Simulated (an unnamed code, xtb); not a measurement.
## Two structures of CH4MoO2S2

Structure I is a singlet given by its coordinates and structure II is a singlet given by its coordinates. Both are isolated molecules in the gas phase, relaxed with PBE0-D4/def2-SVP.

I (Å):

```xyz
10

C    -0.0685   -1.3360    0.2055
Mo   -0.0604    0.7847    0.0714
O    -1.4199    1.9964   -0.3856
O     1.3220    0.8711   -1.1497
S    -2.3137    0.5516   -0.4481
S     0.4941    1.1394    2.0578
H    -0.7642   -1.7261    0.9580
H    -0.3282   -1.7332   -0.7873
H     0.9610   -1.6269    0.4688
H     2.2610    1.0278   -0.9880
```

Close contacts (Å): C1–Mo2 2.12, Mo2–O3 1.88, Mo2–O4 1.85, Mo2–S5 2.32, Mo2–S6 2.09, O3–S5 1.70, C1–H7 1.10, C1–H8 1.10, C1–H9 1.10, Mo2–H8 2.67, Mo2–H9 2.65, Mo2–H10 2.56, O4–H10 0.97.

II (Å):

```xyz
10

C    -0.1295   -2.0212   -0.1906
Mo   -0.0527    1.0105    0.2263
O     0.1754   -0.6785   -0.4275
O     0.7760    2.2428   -0.8814
S    -2.1204    1.4121    0.3723
S     0.7521    1.1028    2.1765
H    -1.2222   -2.1691   -0.1784
H     0.3088   -2.6294   -0.9968
H     0.2913   -2.3441    0.7763
H     0.8095    3.2038   -0.8115
```

Close contacts (Å): C1–O3 1.40, Mo2–O3 1.83, Mo2–O4 1.85, Mo2–S5 2.11, Mo2–S6 2.11, C1–H7 1.10, C1–H8 1.10, C1–H9 1.10, Mo2–H10 2.58, O4–H10 0.96.

**Question.** Which of the two would you expect CCSD(T)/def2-SVP + ΔMP2/def2-TZVPP electronic energies to favour?

**Answer.** Structure II; the calculation gives E(II) − E(I) = −135.1 kJ/mol.

How the difference moves with the method:

| level | geometry | E(II) − E(I) (kJ/mol) | departure from the last row (kJ/mol) | job, with rough time for the two |
| --- | --- | --- | --- | --- |
| GFN2-xTB | GFN2-xTB | −142.7 | −7.6 | optimisation |
| HF/STO-3G | GFN2-xTB | −99.5 | +35.6 | single point, 1.5 s |
| r2SCAN-D4/def2-SVP | GFN2-xTB | −162.8 | −27.7 | single point, 3.5 s |
| PBE0-D4/def2-SVP | PBE0-D4/def2-SVP | −178.7 | −43.6 | optimisation, 58 s |
| HF/def2-SVP | PBE0-D4/def2-SVP | −219.8 | −84.7 | part of the CCSD(T) run |
| MP2/def2-SVP | PBE0-D4/def2-SVP | −211.3 | −76.2 | part of the CCSD(T) run |
| CCSD(T)/def2-SVP | PBE0-D4/def2-SVP | −184.2 | −49.1 | single point |
| CCSD(T)/def2-SVP + ΔMP2/def2-TZVPP | PBE0-D4/def2-SVP | −135.1 |  | single point, 57 s |

None of the levels shown reverses the order. The largest departure from CCSD(T)/def2-SVP + ΔMP2/def2-TZVPP is that of HF/def2-SVP, 84.7 kJ/mol. The last row adds to CCSD(T) the change of the MP2 difference between the two basis sets, here +49.1 kJ/mol, a large step that makes the value less sure.

With thermal terms from frequencies at re-optimised GFN2-xTB minima (ideal gas, soft modes damped towards free rotors, one conformer each, 298.15 K, 1 atm): the zero-point term adds +4.4 kJ/mol; ΔH is −129.8 and ΔG −134.8 kJ/mol.

The T1 diagnostic of structures I and II is large, so the coupled-cluster value is less sure. The correlated steps freeze 13 core orbitals. Atoms past krypton carry core potentials in the def2 sets, other sets are all-electron and non-relativistic, and no spin–orbit term is included. Run with the unnamed code, xtb 6.7.1; the last row on 2 threads of AMD EPYC 9R45 96-Core Processor (Zen 5) on a shared host.
